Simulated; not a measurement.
The numbers below are computed, except where a source is named.
Kinetic energies: the exact non-interacting value of the Kohn-Sham orbitals and orbital-free approximations, as 100 (|E| - |E exact|)/|E exact|, negative where the magnitude is too small. Species: Ra+ [Rn] 7s1; Rb+ [Kr]; Xe3+ [Kr] 4d10 5s2 5p3; Sr+ [Kr] 5s1. Level of theory: non-relativistic Kohn-Sham, exchange-only PBE, spin-polarised, spherical densities, point nucleus (a radial shooting solver on a logarithmic mesh with Libxc functionals). Every spin shell is full or empty, so the densities are truly spherical. Functionals are evaluated on that one density, not self-consistently.

functional           Ra+      Rb+     Xe3+      Sr+
exact (hartree)  23092.6  2937.78  7229.10  3130.92
Thomas-Fermi       -4.46    -5.81    -5.19    -5.76
von Weizsacker    -65.72   -54.07   -59.45   -54.47
TF + vW           +29.82   +40.11   +35.36   +39.77
TF + vW/9          -0.65    -0.71    -0.69    -0.70
LC94               +0.04    +0.05    +0.05    +0.06
APBEK              +0.06    +0.12    +0.10    +0.13
Perdew 92          -0.64    -0.70    -0.68    -0.69
Pearson            -0.79    -1.04    -0.91    -1.02
LKT               +15.36   +21.56   +18.63   +21.34
DePristo-Kress     -0.19    -0.07    -0.12    -0.06
Ernzerhof          -0.45    -0.38    -0.42    -0.37

Run times: 4 timed runs behind this took 0.15 to 0.27 s of wall time each, on one thread (processor not recorded).
